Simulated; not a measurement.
`[OH][InH][ZnH]` + NH₃ → `[NH2][InH][OH]` + `[ZnH2]` at 700 K and 1 bar (cleavage of the In–Zn bond).

Calculated with an electronic-structure code (gas phase, PBE0-D4/def2-TZVP geometries, no zero-point term in ΔE). CCSD(T)/CBS is the MP2 limit (def2-TZVPP, def2-QZVPP) plus CCSD(T) − MP2 in def2-TZVPP, frozen cores. This one scheme is used for every species. Elements past krypton have def2 core potentials. For In outer-core shells are correlated without core-valence functions, which leaves a few kJ/mol of doubt a bond. Scalar relativity is left out up to krypton. One conformer a species, not always the lowest.

```
         species  CCSD(T)/CBS energy (Eh)  H − E (kJ/mol)  S (J/(mol·K))
`[OH][InH][ZnH]`              -2045.17442           125.1          422.8
             NH₃                -56.50880           116.9          226.5
`[NH2][InH][OH]`               -322.11394           175.4          404.9
        `[ZnH2]`              -1779.54550            57.4          237.3
```

H − E and S are ideal-gas, rigid-rotor, harmonic terms from PBE0-D4/def2-TZVP, for one conformer and one mirror image of each species. 1 Eh = 2625.50 kJ/mol, R = 8.31446 J/(mol·K).

Q: By hand: ΔE, ΔH, ΔS and ΔG.

A: ΔE = (-322.11394) + (-1779.54550) − (-2045.17442) − (-56.50880) = 0.02378 Eh = 62.4 kJ/mol. Δ(H − E) = 175.4 + 57.4 − 125.1 − 116.9 = -9.2, so ΔH = 53.2 kJ/mol. ΔS = 404.9 + 237.3 − 422.8 − 226.5 = -7.1 J/(mol·K). ΔG = 53.2 − 700 × (-7.1)/1000 = 58.2 kJ/mol.

Q: By hand: the equilibrium constant, and the temperature at which ΔG would vanish if ΔH and ΔS stayed fixed.

A: log₁₀ K = −ΔG/(RT ln 10) = -4.3. ΔH and −TΔS have one sign here, so there is no such temperature.

The number of gas molecules stays the same, so ΔS is small and ΔH decides. A doubt of 5 kJ/mol in ΔE shifts log₁₀ K by 0.4 here. Other conformers and mirror images would add mixing entropy, several J/(mol·K) or more a flexible species. These are equilibria of isolated gas molecules and say nothing of rates. Largest T1 diagnostic: 0.017 (customary marks: 0.02 for closed shells, 0.045 for open ones).

ΔS is within the doubt of such terms, so its sign, and with it that verdict, could turn.

Wall times of runs on species here (3 to 7 atoms): PBE0-D4/def2-TZVPP single point (4 runs), 0.46 to 2.1 s each on 2 to 4 threads; CCSD(T)/def2-TZVPP single point (2 runs), 1.6 to 2.1 s each on 2 threads, plus one NVIDIA H100 GPU for one of the runs; CCSD(T)/def2-QZVPP single point (2 runs), 6 to 10 s each on 2 threads, plus one NVIDIA H100 GPU for one of the runs; PBE0-D4/def2-TZVP relaxation (4 runs), 2.4 to 25 s each on 2 to 4 threads; PBE0-D4/def2-TZVP vibrational analysis (4 runs), 7.5 to 61 s each on 2 to 4 threads. They ran on AMD EPYC 7R13 or Arm Neoverse V1 (where recorded). Some hosts and some GPUs were shared, so the times are rough. The program was a development build.
